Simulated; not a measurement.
Basis sets compared for Cu(CNMe)F (C2H3CuFN). Charge 0, multiplicity 1. Geometry PBE-D4/def2-SVP. The program on 4 threads of Arm Neoverse V1 on a shared host; times are rough, and most runs start from earlier orbitals.

```xyz
8

Cu   -1.7427    1.3552   -1.5560
C    -0.5970    0.4660   -0.5337
N     0.1692   -0.1304    0.1444
C     1.0745   -0.8353    0.9600
H     1.8322   -0.1444    1.3838
H     1.5994   -1.6154    0.3708
H     0.5381   -1.3274    1.7975
F    -2.8736    2.2317   -2.5668
```

The 6-31G sets use Cartesian d functions.

Binding counts from free atoms (Cu doublet, C triplet, N quartet, H doublet, F doublet) in the same basis, without a counterpoise term.

```csv
level,functions,energy (Eh),HOMO (eV),LUMO (eV),binding per atom (eV),wall time
HF/STO-3G,41,-1848.5231,-3.37,3.30,–,1.1 s
HF/6-31G,71,-1869.9387,-9.71,2.18,2.64,0.35 s
HF/def2-TZVP,187,-1870.3932,-10.96,2.49,2.62,1.4 s
PBE-D4/def2-SVP,102,-1872.2378,-5.35,-1.76,4.28,0.8 s
PBE-D4/def2-TZVP,187,-1872.7711,-5.85,-2.08,4.20,1.6 s
r2SCAN-D4/def2-TZVP (with forces),187,-1873.1352,-5.95,-1.92,4.06,3.7 s
PBE0-D4/def2-SVP,102,-1872.2349,-6.81,-0.93,4.07,1.1 s
PBE0-D4/def2-TZVP,187,-1872.7562,-7.21,-1.19,4.01,2.4 s
```

(1) Estimate the rows for PBE-D4/def2-TZVPD, r2SCAN-D4/def2-TZVPD, PBE0-D4/def2-TZVPD.

Answers

(1) 
| level | functions | energy (Eh) | HOMO (eV) | LUMO (eV) | binding per atom (eV) | wall time |
| --- | --- | --- | --- | --- | --- | --- |
| PBE-D4/def2-TZVPD | 226 | -1872.7752 | -5.89 | -2.16 | 4.21 | 2.2 s |
| r2SCAN-D4/def2-TZVPD | 226 | -1873.1386 | -5.97 | -1.97 | 4.07 | 4.1 s |
| PBE0-D4/def2-TZVPD | 226 | -1872.7596 | -7.25 | -1.29 | 4.02 | 3 s |
